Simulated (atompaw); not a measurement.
## PBE PAW (atompaw) dataset for palladium, scalar-relativistic all-electron reference.

atompaw 4.2.0.5 input, output lines left out:

```
Pd 46
GGA-PBE scalarrelativistic loggrid 1500 logderivrange -4 5 226
5 5 4 0 0 0
5 0 0
5 1 0
4 2 8
0 0 0
c
c
c
c
v
c
c
c
v
c
v
2
3.00 2.50 2.60 2.30
y
-0.95
n
y
-0.65
n
y
-0.85
n
custom polynom2 7 10 vanderbiltortho besselshape
3 0 troulliermartins
3.00
3.00
3.00
3.00
3.00
1.80
```

All-electron outer shells of the reference configuration (PBE, scalar-relativistic, ld1.x):

```csv
shell,level (eV),outermost node (bohr),outermost maximum (bohr)
4p,-76.10,0.46,0.91
4d,-27.33,0.45,1.07
5s,-20.25,1.13,2.27
5p,-14.08,1.26,2.74
```

What the tests gave:

- Cutoffs needed: 18 Ry and 40 Ry (the cutoffs (Ry, on a coarse ladder) from which the occupation-weighted sum of valence levels, in a spherical-Bessel basis at the reference potential, stays within 10 and 1 mRy of its value at 400 Ry)
- Ghost test: ghost state, extra bound levels that the all-electron valence spectrum of the same l lacks: s at -28.5 eV; a true bound ghost makes a file unfit for plane-wave use (spherical-Bessel basis up to 400 Ry, 20 bohr box)
- Lowest eigenvalue of the overlap operator: 0.87 (s channel)
- Overlap eigenvalues printed by atompaw (projector basis): 0.102, 0.55, 2.82, 173, 1.33e+03, 3.25e+03
- Share of each valence orbital outside the PAW sphere: 5s 28 %, 5p 51 %, 4d 2 %

Generation and tests took about 1.3 s on one core of a shared server CPU.
